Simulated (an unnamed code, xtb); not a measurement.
System: chloro(trimethyl)germane, C₃H₉ClGe, charge 0, multiplicity 1. SMILES: [CH3][Ge]([Cl])([CH3])[CH3]

Atoms: C1, Ge2, C3, C4, Cl5, H6, H7, H8, H9, H10, H11, H12, H13, H14. Bonds: C1-Ge2, C1-H6, C1-H7, C1-H8, Ge2-C3, Ge2-C4, Ge2-Cl5, C3-H9, C3-H10, C3-H11, C4-H12, C4-H13, C4-H14.

Optimised bond lengths (Å) and angles (degrees) at several levels: GFN-FF with xtb; GFN2-xTB with xtb; HF/def2-TZVP with the unnamed code; PBE/def2-TZVP with the unnamed code; PBE0/def2-TZVP with the unnamed code.

```
coordinate  GFN-FF  GFN2-xTB  HF/def2-TZVP  PBE/def2-TZVP  PBE0/def2-TZVP
----------  ------  --------  ------------  -------------  --------------
C1-Ge2       1.946     1.993         1.955          1.964      (withheld)
C1-H6        1.086     1.085         1.085          1.099      (withheld)
C1-H7        1.086     1.086         1.083          1.097      (withheld)
Ge2-C3       1.946     1.993         1.955          1.964      (withheld)
Ge2-Cl5      2.151     2.133         2.192          2.205      (withheld)
Ge2-C1-H6    110.0     110.6         110.2          110.0           110.2
Ge2-C1-H7    109.8     110.4         110.4          110.1           110.1
```

Q: Complete the blanks.

A: 
- C1-Ge2, PBE0/def2-TZVP: 1.947
- C1-H6, PBE0/def2-TZVP: 1.092
- C1-H7, PBE0/def2-TZVP: 1.090
- Ge2-C3, PBE0/def2-TZVP: 1.947
- Ge2-Cl5, PBE0/def2-TZVP: 2.184
